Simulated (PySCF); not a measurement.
# Removing the step error of a finite difference

System: C₄H₁₁GaO, singlet, geometry from GFN2-xTB (such geometries of metal compounds can be far from the true shape), atoms displaced at random by about 0.08 Å a coordinate. Level: HF/STO-3G, gradient (PySCF). Sums are taken with unrounded values, so a last digit can differ.

Central differences of the energy along y of atom 17 gave a gradient component of -0.003378 Eh/bohr at step 0.05 and -0.002992 Eh/bohr at step 0.2 (atomic units).

Extrapolate to zero step.

The leading error of a symmetric difference goes as h², so A(h) = A0 + c h². Then c = (-0.002992 - (-0.003378))/(0.2² - 0.05²) = 0.0103 (atomic units) and A0 = -0.003378 - c × 0.05² = -0.003404 Eh/bohr. The analytic value from the same program and level is -0.003404 Eh/bohr: the smaller step missed it by 0.000026, the extrapolation by 0.000000.
